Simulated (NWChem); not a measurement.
System: C3H4BNO; SMILES O=CB1CN=C1

Here is an NWChem input.

```
start job
memory heap 200 mb stack 900 mb global 1100 mb
geometry units angstroms noautoz
  O      0.399873    -2.498002    -0.328085
  C      0.291246    -1.552659     0.438464
  B      0.023117    -0.107646    -0.148649
  C      0.957965     1.067359    -0.386634
  N      0.143062     1.757370     0.375312
  C     -1.119084     0.946584     0.157088
  H      0.347413    -1.724795     1.542964
  H      1.980305     1.378760    -0.590295
  H     -1.669947     1.353565    -0.690035
  H     -1.760325     0.876232     1.040446
end
basis spherical
  * library def2-svp
end
dft
  xc m06-2x
  iterations 150
  mulliken
end
task dft energy
```

NWChem printed, in part:

```
             Northwest Computational Chemistry Package (NWChem) 7.3.0
             --------------------------------------------------------

 C1  symmetry detected

                             Geometry "geometry" -> ""
                             -------------------------

 Output coordinates in angstroms (scale by  1.889725989 to convert to a.u.)

  No.       Tag          Charge          X              Y              Z
 ---- ---------------- ---------- -------------- -------------- --------------
    1 O                    8.0000     0.09025888    -2.44642303    -0.24556869
    2 C                    6.0000    -0.09419719    -1.46103872     0.45304730
    3 B                    5.0000    -0.02254185    -0.02289981    -0.20367137
    4 C                    6.0000     1.07943031     1.02441297    -0.20644010
    5 N                    7.0000     0.18766033     1.83768741     0.30744195
    6 C                    6.0000    -1.06610021     1.16882256    -0.22049033
    7 H                    1.0000    -0.34506772    -1.58817904     1.53637786
    8 H                    1.0000     2.15009233     1.20624898    -0.14127891
    9 H                    1.0000    -1.32659151     1.59774046    -1.18737950
   10 H                    1.0000    -1.91621469     1.21308012     0.46639207

 Effective nuclear repulsion energy (a.u.)     186.7154836699

                                 NWChem DFT Module
                                 -----------------

 Summary of "ao basis" -> "ao basis" (spherical)
 ------------------------------------------------------------------------------
       Tag                 Description            Shells   Functions and Types
 ---------------- ------------------------------  ------  ---------------------
 O                          def2-svp                 6       14   3s2p1d
 C                          def2-svp                 6       14   3s2p1d
 B                          def2-svp                 6       14   3s2p1d
 N                          def2-svp                 6       14   3s2p1d
 H                          def2-svp                 3        5   2s1p

            General Information
            -------------------
          SCF calculation type: DFT
          Wavefunction type:  closed shell.
          No. of atoms     :    10
          No. of electrons :    42
           Alpha electrons :    21
            Beta electrons :    21
          Charge           :     0
          Spin multiplicity:     1
          Use of symmetry is: off; symmetry adaption is: off
          Maximum number of iterations: 150
          AO basis - number of functions:   104
                     number of shells:    48
          Convergence on energy requested:  1.00D-06
          Convergence on density requested:  1.00D-05
          Convergence on gradient requested:  5.00D-04

              XC Information
              --------------
                       M06-2X Method XC Functional
                     Hartree-Fock (Exact) Exchange  0.540
                        M06-2X Exchange Functional  1.000
                      M06-2X Correlation Potential  1.000

             Grid Information
             ----------------
          Grid used for XC integration:  medium
          Radial quadrature: Mura-Knowles
          Angular quadrature: Lebedev.
          Tag              B.-S. Rad. Rad. Pts. Rad. Cut. Ang. Pts.
          ---              ---------- --------- --------- ---------
          O                   0.60       49          11.0       434
          C                   0.70       49          10.0       434
          B                   0.85       49           8.0       434
          N                   0.65       49          10.0       434
          H                   0.35       45          11.0       434
          Grid pruning is: on
          Number of quadrature shells:   474
          Spatial weights used:  Erf1

      Superposition of Atomic Density Guess
      -------------------------------------

 Sum of atomic energies:        -268.31087776

      Non-variational initial energy
      ------------------------------

 Total energy =    -271.512730
 1-e energy   =    -732.633181
 2-e energy   =     274.404967
 HOMO         =      -0.251529
 LUMO         =      -0.076352

     ---------------------------------------------
      Total Density - Mulliken Population Analysis
     ---------------------------------------------

    Atom       Charge   Shell Charges
 -----------   ------   -------------------------------------------------------
    1 O    8     8.71   1.99  1.13  0.70  3.03  1.84  0.01
    2 C    6     5.42   1.99  0.96  0.25  1.57  0.58  0.07
    3 B    5     4.91   1.99  0.97  0.26  1.34  0.27  0.08
    4 C    6     5.86   1.99  0.99  0.32  1.82  0.69  0.05
    5 N    7     7.36   1.99  1.09  0.65  2.20  1.40  0.03
    6 C    6     6.10   1.99  0.97  0.23  1.95  0.93  0.04
    7 H    1     0.95   0.69  0.24  0.02
    8 H    1     0.91   0.67  0.22  0.02
    9 H    1     0.88   0.67  0.18  0.03
   10 H    1     0.91   0.68  0.20  0.02

   convergence    iter        energy       DeltaE   RMS-Dens  Diis-err
 ---------------- ----- ----------------- --------- --------- ---------
 d= 0,ls=0.0,diis     1   -271.0186623958 -4.58D+02  1.31D-02  8.14D-01
 d= 0,ls=0.0,diis     2   -270.9292948897  8.94D-02  7.44D-03  2.09D+00
 d= 0,ls=0.0,diis     3   -271.1344402778 -2.05D-01  1.26D-03  1.18D-02
 d= 0,ls=0.0,diis     4   -271.1359001656 -1.46D-03  4.69D-04  2.70D-03
 d= 0,ls=0.0,diis     5   -271.1358073846  9.28D-05  2.77D-04  4.65D-04
  Resetting Diis
 d= 0,ls=0.0,diis     6   -271.1358589655 -5.16D-05  1.32D-04  1.08D-04
 d= 0,ls=0.0,diis     7   -271.1358735795 -1.46D-05  5.13D-05  6.14D-06
 d= 0,ls=0.0,diis     8   -271.1358736158 -3.63D-08  1.94D-05  1.02D-05
 d= 0,ls=0.0,diis     9   -271.1358748112 -1.20D-06  8.37D-06  3.35D-07
 d= 0,ls=0.0,diis    10   -271.1358748925 -8.13D-08  4.95D-06  9.77D-08

         Total DFT energy =     -271.135874892494
      One electron energy =     -736.233654274983
           Coulomb energy =      315.464726458569
    Exchange-Corr. energy =      -37.082430745983
 Nuclear repulsion energy =      186.715483669905

 Numeric. integr. density =       42.000003175108

                       DFT Final Molecular Orbital Analysis
                       ------------------------------------

 Vector   19  Occ=2.000000D+00  E=-3.965776D-01
              MO Center= -2.1D-01,  1.0D+00, -4.3D-02, r^2= 2.8D+00
   Bfn.  Coefficient  Atom+Function         Bfn.  Coefficient  Atom+Function
  ----- ------------  ---------------      ----- ------------  ---------------
    62      0.306223   5 N  pz              100      0.236039  10 H  s
    48     -0.227737   4 C  pz               76      0.210989   6 C  pz
    32     -0.197230   3 B  px               65     -0.197739   5 N  pz
    46     -0.169818   4 C  px               45      0.166518   4 C  s
    75      0.162574   6 C  py               51     -0.157246   4 C  pz

 Vector   20  Occ=2.000000D+00  E=-3.442384D-01
              MO Center=  1.6D-01,  5.5D-02, -2.8D-02, r^2= 4.8D+00
   Bfn.  Coefficient  Atom+Function         Bfn.  Coefficient  Atom+Function
  ----- ------------  ---------------      ----- ------------  ---------------
    61      0.337153   5 N  py                6     -0.296222   1 O  pz
    30     -0.263478   3 B  s                64     -0.261104   5 N  py
     5      0.224719   1 O  py                9     -0.211325   1 O  pz
     8      0.178710   1 O  py               48      0.173139   4 C  pz
    59     -0.148441   5 N  s                75      0.148225   6 C  py

 Vector   21  Occ=2.000000D+00  E=-3.080069D-01
              MO Center=  2.3D-02, -5.6D-01,  1.1D-01, r^2= 4.2D+00
   Bfn.  Coefficient  Atom+Function         Bfn.  Coefficient  Atom+Function
  ----- ------------  ---------------      ----- ------------  ---------------
     6      0.296806   1 O  pz                5     -0.250743   1 O  py
    33      0.232961   3 B  py                9      0.226203   1 O  pz
    85     -0.222213   7 H  s                34     -0.204654   3 B  pz
    61      0.202530   5 N  py                8     -0.199946   1 O  py
    17      0.192880   2 C  s                62      0.192043   5 N  pz

 Vector   22  Occ=0.000000D+00  E=-2.708235D-02
              MO Center=  1.8D-01,  4.1D-01, -6.3D-02, r^2= 3.5D+00
   Bfn.  Coefficient  Atom+Function         Bfn.  Coefficient  Atom+Function
  ----- ------------  ---------------      ----- ------------  ---------------
    73      0.423372   6 C  s                64      0.346564   5 N  py
    31     -0.337995   3 B  s                37      0.310834   3 B  pz
    61     -0.298669   5 N  py               34     -0.260455   3 B  pz
    65     -0.261333   5 N  pz               62      0.250257   5 N  pz
    51      0.238087   4 C  pz               45      0.234099   4 C  s

 Vector   23  Occ=0.000000D+00  E= 1.216242D-02
              MO Center=  1.8D-01, -7.0D-01,  1.1D-01, r^2= 3.9D+00
   Bfn.  Coefficient  Atom+Function         Bfn.  Coefficient  Atom+Function
  ----- ------------  ---------------      ----- ------------  ---------------
    45      0.510655   4 C  s                31     -0.435161   3 B  s
    36     -0.435015   3 B  py               21     -0.423095   2 C  px
    18     -0.387521   2 C  px                7      0.373227   1 O  px
     4      0.337232   1 O  px               51      0.278673   4 C  pz
    50     -0.275202   4 C  py               48      0.229060   4 C  pz

[...]
```

Level: M06-2X/def2-SVP. Coordinates come from a B3LYP/6-31G* (spherical d) optimisation.
